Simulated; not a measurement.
All-electron atom: the cobalt ion Co4+ in [Ne] 3s2 3p5 3d5 4d1 (not the ground configuration).

Calculated with a radial shooting solver on a logarithmic mesh with Libxc functionals: scalar-relativistic Kohn-Sham, r2SCAN, spin-unpolarised, spherical densities, finite nucleus; meta-GGA in the generalised Kohn-Sham scheme; Fermi nuclear charge, rms radius 3.7875 fm.

Energy parts (hartree):
total: -1385.05766
kinetic: 1403.17703
electron-nucleus: -3255.66701
Hartree: 524.26789
exchange-correlation: -56.83557

Orbitals (lengths in bohr, moments of r in powers of bohr; <r^-3> diverges for s and p1/2):
orbital  occ.  eigenvalue (hartree)  <r^-3>      <r>       <r^4>
1s          2             -283.0119       -  0.05620  0.00004651
2s          2             -36.35759       -   0.2548     0.01026
2p          6             -31.51272   550.6   0.2247    0.007800
3s          2              -6.60418       -   0.7506      0.6553
3p          5              -5.16992   75.24   0.7772      0.8234
3d          5              -2.88512   7.987   0.8339       1.468
4d          1              -1.00083  0.9915    2.744       107.9

The highest occupied level is 4d at -27.234 eV. The electron density at the nucleus is 1.736e+04 e/bohr^3 (large components only).

Cost: the run behind this took 0.05 s (wall time) on one thread (processor not recorded).
